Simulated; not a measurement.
C$_{2}$H$_{7}$NSi$_{2}$, SMILES `[SiH3]C1=CN1[SiH3]`, charge 0, multiplicity 1.

Question: Give a relaxed structure at PBE0-D4/def2-TZVP (the Gaussian-basis code of the program). (Best estimate.)

Answer: The calculation gave: 
Z-matrix (Å, degrees):
```
Si
C 1 1.822
H 1 1.485 2 109.4
H 1 1.485 2 109.6 3 119.3
H 1 1.484 2 108.2 3 -120.1
C 2 1.282 1 164.7 3 138.3
N 2 1.611 1 136.7 3 -66.5
H 6 1.079 2 150.6 1 -16.2
Si 7 1.748 2 118.4 1 78.1
H 9 1.495 7 112.5 2 25.7
H 9 1.488 7 108.4 2 146.8
H 9 1.484 7 107.9 2 -94.8
```
This is one stationary point; other conformers may exist.

Wall time of a run on this molecule (12 atoms): PBE0-D4/def2-TZVP relaxation, 45 s. It ran on 4 threads of Arm Neoverse V2. The host was shared, and the program was a development build.
